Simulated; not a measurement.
Consider the formal exchange of groups at the Se–C bond: `FC#C[SeH]` + `O/C=C(/S)Cl` → `O/C=C(/Cl)[SeH]` + `FC#CS`.

Isolated molecules relaxed with PBE0-D4/def2-TZVP; ΔE leaves out vibrations. CBS: MP2 limit from def2 TZ/QZ plus the TZ coupled-cluster correction, frozen cores. Double bonds are as drawn, so ΔE can hold a change between cis and trans. DFT in def2-TZVPP. For Se outer-core shells are correlated without core-valence functions, which leaves a few kJ/mol of doubt a bond. Scalar relativity is left out up to krypton. Each species was taken in one conformer, which may not be the lowest.

```tsv
species	CAM-B3LYP energy (Eh)
`FC#C[SeH]`	-2578.22783
`O/C=C(/S)Cl`	-1011.65440
`O/C=C(/Cl)[SeH]`	-3015.10333
`FC#CS`	-574.76936
```

**Question.** Work out ΔE.

**Answer.** ΔE = (-3015.10333) + (-574.76936) − (-2578.22783) − (-1011.65440) = 0.00954 Eh = +25.0 kJ/mol. CCSD(T)/CBS gives +24.5 kJ/mol.

Largest T1 diagnostic among the species: 0.013.

Leaving LDA and LC-ωPBE aside and taking each functional with its dispersion term where it has one, the values, not all of them listed here, spread over 4.5 kJ/mol, from BLYP-D4 to B97M-V.

Wall times of runs on species here (5 to 8 atoms): BLYP-D4/def2-TZVPP single point (4 runs), 1 to 3.4 s each; PBE0-D4/def2-TZVP vibrational analysis (4 runs), 33 s to 2.3 min each. They ran on 2 to 4 threads of various Arm Neoverse and Intel Xeon processors. The hosts were shared with other jobs. The program was a development build.
